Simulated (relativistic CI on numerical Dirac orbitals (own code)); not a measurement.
Computed by Dirac-Coulomb-Breit CI, KLI orbitals optimised for each configuration, model QED, unscaled Slater integrals (own radial code, finite nucleus).

The strongest absorption lines from the ground level of an ion, among the configurations computed and to levels below about 6000 eV (vacuum wavelength in nm, gf): 0.21792 (5.4), 0.21851 (5.4), 0.21852 (6.9), 0.21932 (1.4), 0.21944 (1.5), 0.25350 (1.4), 0.25383 (1.7), 1.1557 (0.69).

(1) Which ion is it?
A. Mt LXXXI
B. Mt LXXXV
C. Mt LXXXIII
D. No LXXVI

Results:

(1) C. Mt LXXXIII has 27 electrons and the ground level 3s2 3p6 3d9 2D_5/2; the strongest line goes to 3s2 3p6 3d8 4f 2D°_5/2. The pattern of lines fixes the number of electrons, and along that sequence the line energies rise steadily with the charge (about as its square where n changes within one kind of shell, about linearly where n is kept but much faster in heavy ions where fine structure, which grows about as Z⁴, sets the gap, and irregularly where shells cross), which fixes Z. Configurations outside the model, such as inner-shell arrays, can give stronger lines. At this charge energies of transitions that change n are usually good to better than 1 %, and those within a shell (Δn = 0) to a few per cent.

LS names give the leading component of a level, which can be under half, so a name can repeat, a term be missing and a line seem to break the LS rules.

Timing: the calculation behind this took 1.2 s (wall time) on one thread (processor not recorded).
